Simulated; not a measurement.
Basis sets compared for `CN(C)C#CC#CC#CC#CC#CC#CC#CC#N`. Total charge 0; singlet. Geometry PBE-D4/def2-SVP. The program on 8 threads of Arm Neoverse V1 on a shared host; times are rough, and most runs start from earlier orbitals.

| atom | x (Å) | y (Å) | z (Å) |
| --- | --- | --- | --- |
| C1 | 4.564 | -2.662 | 5.489 |
| N2 | 3.501 | -1.659 | 5.531 |
| C3 | 3.250 | -1.009 | 6.817 |
| C4 | 2.814 | -1.342 | 4.456 |
| C5 | 2.158 | -1.040 | 3.432 |
| C6 | 1.463 | -0.716 | 2.340 |
| C7 | 0.806 | -0.408 | 1.307 |
| C8 | 0.116 | -0.084 | 0.220 |
| C9 | -0.540 | 0.226 | -0.816 |
| C10 | -1.226 | 0.553 | -1.902 |
| C11 | -1.881 | 0.865 | -2.939 |
| C12 | -2.565 | 1.194 | -4.025 |
| C13 | -3.216 | 1.508 | -5.062 |
| C14 | -3.900 | 1.840 | -6.152 |
| C15 | -4.549 | 2.154 | -7.185 |
| C16 | -5.235 | 2.489 | -8.281 |
| C17 | -5.878 | 2.802 | -9.308 |
| C18 | -6.576 | 3.142 | -10.422 |
| N19 | -7.184 | 3.439 | -11.395 |
| H20 | 5.538 | -2.207 | 5.768 |
| H21 | 4.639 | -3.079 | 4.469 |
| H22 | 4.345 | -3.487 | 6.201 |
| H23 | 2.976 | -1.764 | 7.584 |
| H24 | 4.159 | -0.469 | 7.162 |
| H25 | 2.421 | -0.286 | 6.711 |

Single mean-field runs in def2-TZVP are fitted with def2-universal-jkfit.

Binding counts from free atoms (C triplet, N quartet, H doublet) in the same basis, without a counterpoise term.

```json
{"level": "PBE-D4/def2-SVP", "functions": "296", "energy (Eh)": "-759.0796", "HOMO (eV)": "-5.20", "LUMO (eV)": "-3.99", "binding per atom (eV)": "5.86", "wall time": "3 s"}
{"level": "PBE0-D4/def2-SVP", "functions": "296", "energy (Eh)": "-759.0513", "HOMO (eV)": "-5.98", "LUMO (eV)": "-3.60", "binding per atom (eV)": "5.62", "wall time": "5.5 s"}
```

Task: Estimate the rows for PBE-D4/def2-TZVP (with forces), PBE0-D4/def2-TZVP.

Result: 
| level | functions | energy (Eh) | HOMO (eV) | LUMO (eV) | binding per atom (eV) | wall time |
| --- | --- | --- | --- | --- | --- | --- |
| PBE-D4/def2-TZVP (with forces) | 625 | -759.8911 | -5.28 | -4.07 | 5.77 | 8.5 s |
| PBE0-D4/def2-TZVP | 625 | -759.8572 | -6.00 | -3.63 | 5.52 | 17 s |
